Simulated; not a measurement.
## Nudged elastic band run: CH$_{5}$BF$_{2}$OS

Input:

```yaml
crystal:
  periodic: [false, false, false]
  atoms:
    - { symbol: B, position_ang: [0.217305, -1.029015, 0.577566] }
    - { symbol: S, position_ang: [1.97286, -0.799086, 1.290599] }
    - { symbol: F, position_ang: [0.200809, -1.697519, -0.613326] }
    - { symbol: F, position_ang: [-0.786833, -1.323411, 1.442232] }
    - { symbol: H, position_ang: [0.789314, 0.96936, 0.127533] }
    - { symbol: O, position_ang: [-0.132041, 0.612079, 0.110855] }
    - { symbol: C, position_ang: [-0.809662, 0.868164, -1.138178] }
    - { symbol: H, position_ang: [1.542301, -0.389685, 2.515194] }
    - { symbol: H, position_ang: [-1.824295, 0.443983, -1.037843] }
    - { symbol: H, position_ang: [-0.288046, 0.382849, -1.985872] }
    - { symbol: H, position_ang: [-0.881813, 1.962082, -1.288761] }
basis:
  gaussian: { orbitals: def2-SVP }
hamiltonian:
  xc: pbe
neb:
  order_check: false
  images: 5
  f_tol: 0.03
  max_iterations: 60
  final_atoms:
    - { symbol: B, position_ang: [-0.69870116, -0.86683762, 0.51556402] }
    - { symbol: S, position_ang: [2.44631001, -0.1795459, 0.88113466] }
    - { symbol: F, position_ang: [-0.57875396, -1.88849979, -0.3406983] }
    - { symbol: F, position_ang: [-0.70215836, -1.13970832, 1.82627687] }
    - { symbol: H, position_ang: [1.88190482, 1.02371106, 1.17511951] }
    - { symbol: O, position_ang: [-0.90924633, 0.40772534, 0.11726507] }
    - { symbol: C, position_ang: [-0.83395181, 0.76858544, -1.2561433] }
    - { symbol: H, position_ang: [1.82893705, -0.75936103, 1.94665797] }
    - { symbol: H, position_ang: [-1.21690805, -0.03500068, -1.91969117] }
    - { symbol: H, position_ang: [0.22006636, 0.98341022, -1.53722743] }
    - { symbol: H, position_ang: [-1.43759957, 1.68532228, -1.40825892] }
  initial_path:
    images:
      - { positions_ang: [[0.217305, -1.029015, 0.577566], [1.97286, -0.799086, 1.290599], [0.200809, -1.697519, -0.613326], [-0.786833, -1.323411, 1.442232], [0.789314, 0.96936, 0.127533], [-0.132041, 0.612079, 0.110855], [-0.809662, 0.868164, -1.138178], [1.542301, -0.389685, 2.515194], [-1.824295, 0.443983, -1.037843], [-0.288046, 0.382849, -1.985872], [-0.881813, 1.962082, -1.288761]] }
      - { positions_ang: [[0.12595159, -1.05260374, 0.56676789], [1.98108496, -0.67434367, 1.1858923], [0.07792159, -1.74175227, -0.59030134], [-0.75397006, -1.37509946, 1.507361], [0.78517244, 0.91491755, 0.25802749], [-0.23318028, 0.59888521, 0.14169565], [-0.78321797, 0.86907772, -1.14106269], [1.61167248, -0.34935838, 2.43441964], [-1.7800788, 0.43540794, -1.15888358], [-0.1787862, 0.41448377, -1.92989258], [-0.85267075, 1.96018633, -1.27402477]] }
      - { positions_ang: [[0.03459819, -1.07619248, 0.55596977], [1.98930992, -0.54960133, 1.08118561], [-0.04496582, -1.78598554, -0.56727667], [-0.72110712, -1.42678792, 1.57248999], [0.78103088, 0.8604751, 0.38852198], [-0.33431956, 0.58569143, 0.17253629], [-0.75677394, 0.86999145, -1.14394738], [1.68104395, -0.30903176, 2.35364528], [-1.73586261, 0.42683288, -1.27992417], [-0.06952639, 0.44611854, -1.87391316], [-0.8235285, 1.95829065, -1.25928854]] }
      - { positions_ang: [[-0.05675522, -1.09978122, 0.54517166], [1.99753488, -0.424859, 0.97647891], [-0.16785323, -1.83021881, -0.54425201], [-0.68824418, -1.47847639, 1.63761899], [0.77688932, 0.80603265, 0.51901647], [-0.43545884, 0.57249764, 0.20337694], [-0.73032991, 0.87090517, -1.14683207], [1.75041543, -0.26870514, 2.27287092], [-1.69164641, 0.41825781, -1.40096475], [0.03973341, 0.47775331, -1.81793374], [-0.79438625, 1.95639498, -1.24455232]] }
      - { positions_ang: [[-0.2707372, -1.02213336, 0.53530245], [2.14712659, -0.34308797, 0.9446975], [-0.30482014, -1.84964581, -0.47640077], [-0.69288224, -1.3655537, 1.70050495], [1.14522782, 0.87859212, 0.73771748], [-0.59338801, 0.51757354, 0.17467298], [-0.76487055, 0.83679859, -1.18326915], [1.7765893, -0.43225711, 2.16413327], [-1.53340029, 0.26717165, -1.57387356], [0.09984439, 0.64630561, -1.72436497], [-1.00879069, 1.86603741, -1.29912118]] }
      - { positions_ang: [[-0.48471918, -0.94448549, 0.52543323], [2.2967183, -0.26131694, 0.91291608], [-0.44178705, -1.8690728, -0.40854954], [-0.6975203, -1.25263101, 1.76339091], [1.51356632, 0.95115159, 0.9564185], [-0.75131717, 0.46264944, 0.14596902], [-0.79941118, 0.80269202, -1.21970622], [1.80276318, -0.59580907, 2.05539562], [-1.37515417, 0.11608549, -1.74678236], [0.15995538, 0.81485792, -1.6307962], [-1.22319513, 1.77567985, -1.35369005]] }
      - { positions_ang: [[-0.69870116, -0.86683762, 0.51556402], [2.44631001, -0.1795459, 0.88113466], [-0.57875396, -1.88849979, -0.3406983], [-0.70215836, -1.13970832, 1.82627687], [1.88190482, 1.02371106, 1.17511951], [-0.90924633, 0.40772534, 0.11726507], [-0.83395181, 0.76858544, -1.2561433], [1.82893705, -0.75936103, 1.94665797], [-1.21690805, -0.03500068, -1.91969117], [0.22006636, 0.98341022, -1.53722743], [-1.43759957, 1.68532228, -1.40825892]] }
```

Run as:

```bash
$ dft run input.yaml --threads 2 --pin off --max-ram 3072MiB --backend cpu --events-out ev --progress --plain --runs-dir out
```

Output, in part (warnings, iteration lines, the closing report on the highest movable image, with atoms numbered from 0):

```
NEB end point (image 0): max|allowed force component| = 2.579e-2 eV/Å (the criterion of neb.relax_end_points is 1.000e-2)
NEB end point (image 6): max|allowed force component| = 2.074e-2 eV/Å (the criterion of neb.relax_end_points is 1.000e-2)
NEB iter   1: max|band force component| = 4.591e0 eV/Å  barrier→ = 1.2571 eV  barrier← = 1.6635 eV  Δτ_max = 0.2000 Å  (198 SCF iters)
NEB iter   2: max|band force component| = 2.997e0 eV/Å  barrier→ = 0.5347 eV  barrier← = 0.9412 eV  Δτ_max = 0.2000 Å  (161 SCF iters)
NEB iter   3: max|band force component| = 8.045e0 eV/Å  barrier→ = 0.7580 eV  barrier← = 1.1644 eV  Δτ_max = 0.1013 Å  (161 SCF iters)
NEB iter   4: max|band force component| = 1.418e0 eV/Å  barrier→ = 0.4314 eV  barrier← = 0.8378 eV  Δτ_max = 0.1975 Å  (159 SCF iters)
NEB iter   5: max|band force component| = 6.009e-1 eV/Å  barrier→ = 0.4144 eV  barrier← = 0.8208 eV  Δτ_max = 0.1488 Å  (147 SCF iters)
NEB iter   6: max|band force component| = 2.569e-1 eV/Å  barrier→ = 0.4094 eV  barrier← = 0.8158 eV  CI = image 3  Δτ_max = 0.0827 Å  (144 SCF iters)
NEB iter   7: max|band force component| = 2.257e-1 eV/Å  barrier→ = 0.4047 eV  barrier← = 0.8111 eV  CI = image 3  Δτ_max = 0.0576 Å  (142 SCF iters)
NEB iter   8: max|band force component| = 2.022e-1 eV/Å  barrier→ = 0.3978 eV  barrier← = 0.8042 eV  CI = image 3  Δτ_max = 0.1063 Å  (144 SCF iters)
NEB iter   9: max|band force component| = 2.186e-1 eV/Å  barrier→ = 0.3926 eV  barrier← = 0.7990 eV  CI = image 3  Δτ_max = 0.0532 Å  (141 SCF iters)
NEB iter  10: max|band force component| = 1.453e-1 eV/Å  barrier→ = 0.3889 eV  barrier← = 0.7953 eV  CI = image 3  Δτ_max = 0.0535 Å  (144 SCF iters)
NEB iter  11: max|band force component| = 8.592e-2 eV/Å  barrier→ = 0.3857 eV  barrier← = 0.7921 eV  CI = image 3  Δτ_max = 0.0535 Å  (143 SCF iters)
NEB iter  12: max|band force component| = 3.156e-1 eV/Å  barrier→ = 0.3830 eV  barrier← = 0.7894 eV  CI = image 3  Δτ_max = 0.0267 Å  (142 SCF iters)
NEB iter  13: max|band force component| = 1.611e-1 eV/Å  barrier→ = 0.3818 eV  barrier← = 0.7882 eV  CI = image 3  Δτ_max = 0.0266 Å  (145 SCF iters)
NEB iter  14: max|band force component| = 5.318e-2 eV/Å  barrier→ = 0.3807 eV  barrier← = 0.7871 eV  CI = image 3  Δτ_max = 0.0532 Å  (145 SCF iters)
NEB iter  15: max|band force component| = 5.567e-2 eV/Å  barrier→ = 0.3790 eV  barrier← = 0.7854 eV  CI = image 3  Δτ_max = 0.0267 Å  (145 SCF iters)
NEB iter  16: max|band force component| = 4.737e-2 eV/Å  barrier→ = 0.3783 eV  barrier← = 0.7847 eV  CI = image 3  Δτ_max = 0.0267 Å  (145 SCF iters)
NEB iter  17: max|band force component| = 4.833e-2 eV/Å  barrier→ = 0.3776 eV  barrier← = 0.7841 eV  CI = image 3  Δτ_max = 0.0133 Å  (144 SCF iters)
NEB iter  18: max|band force component| = 1.725e-2 eV/Å  barrier→ = 0.3773 eV  barrier← = 0.7838 eV  CI = image 3  Δτ_max = 0.0266 Å  (140 SCF iters)
NEB iter  19: max|band force component| = 3.593e-2 eV/Å  barrier→ = 0.3769 eV  barrier← = 0.7833 eV  CI = image 3  Δτ_max = 0.0535 Å  (30 SCF iters)
NEB iter  20: max|band force component| = 1.375e-1 eV/Å  barrier→ = 0.3764 eV  barrier← = 0.7829 eV  CI = image 3  Δτ_max = 0.0267 Å  (144 SCF iters)
NEB iter  21: max|band force component| = 3.621e-1 eV/Å  barrier→ = 0.3762 eV  barrier← = 0.7826 eV  CI = image 3  Δτ_max = 0.0133 Å  (146 SCF iters)
NEB iter  22: max|band force component| = 1.479e-1 eV/Å  barrier→ = 0.3761 eV  barrier← = 0.7825 eV  CI = image 3  Δτ_max = 0.0202 Å  (146 SCF iters)
NEB iter  23: max|band force component| = 1.907e-2 eV/Å  barrier→ = 0.3760 eV  barrier← = 0.7824 eV  CI = image 3  Δτ_max = 0.0000 Å  (292 SCF iters)
Total energy: -20089.50862951 eV, -738.2758249763 hartree
Atom 0 at    -0.022782    -0.964952     0.487361 Å, force    -0.000500     0.002758     0.003915 eV/Å
Atom 1 at     1.966547    -0.506503     1.115163 Å, force     0.003166    -0.000785    -0.001942 eV/Å
Atom 2 at     0.036104    -1.761182    -0.611270 Å, force     0.001959    -0.000598     0.000137 eV/Å
Atom 3 at    -0.766984    -1.401706     1.530473 Å, force    -0.001900    -0.001634    -0.000996 eV/Å
Atom 4 at     1.000688     0.593722     0.481331 Å, force    -0.000336     0.001966     0.002345 eV/Å
Atom 5 at    -0.260654     0.494931     0.149187 Å, force     0.000306    -0.002736    -0.003154 eV/Å
Atom 6 at    -0.779479     0.853771    -1.137439 Å, force     0.000318     0.001196    -0.000032 eV/Å
Atom 7 at     1.602659    -0.178017     2.386515 Å, force    -0.001632    -0.000284    -0.000940 eV/Å
Atom 8 at    -1.808513     0.456306    -1.245698 Å, force    -0.001010     0.001132     0.001000 eV/Å
Atom 9 at    -0.152260     0.455001    -1.961801 Å, force    -0.001147    -0.000837     0.000572 eV/Å
Atom 10 at    -0.815428     1.958429    -1.193822 Å, force     0.000775    -0.000178    -0.000904 eV/Å
Dipole moment:     0.023729     0.562578    -0.165111 e Å
```

The run converged. The band force fell under the threshold earlier too, but the program's further tests of the path sent the band on. A vibrational analysis at the climbing image gives one clearly imaginary mode, 890i cm⁻¹: a first-order saddle point. The orbitals stay closed-shell, which can raise the energy where a bond breaks towards radicals; this wasn't checked here.

Final band (atoms are numbered from 1 in the order of the input):

| image | path coordinate (Å) | energy (kJ/mol) | B1–S2 (Å) | H5–O6 (Å) | S2–H5 (Å) |
| --- | --- | --- | --- | --- | --- |
| 0 | 0.00 | 0.0 | 1.91 | 0.99 | 2.43 |
| 1 | 0.34 | 0.8 | 1.92 | 0.99 | 2.30 |
| 2 | 0.69 | 13.0 | 2.00 | 1.05 | 1.95 |
| 3 | 1.03 | 36.3 | 2.14 | 1.31 | 1.60 |
| 4 | 2.07 | -29.7 | 2.98 | 2.24 | 1.36 |
| 5 | 3.12 | -38.0 | 3.23 | 2.85 | 1.36 |
| 6 | 4.16 | -39.2 | 3.24 | 3.05 | 1.36 |

The run took 110 s on 2 threads of Intel(R) Xeon(R) 6975P-C (Granite Rapids), with other jobs on the host, peak memory 0.18 GiB.
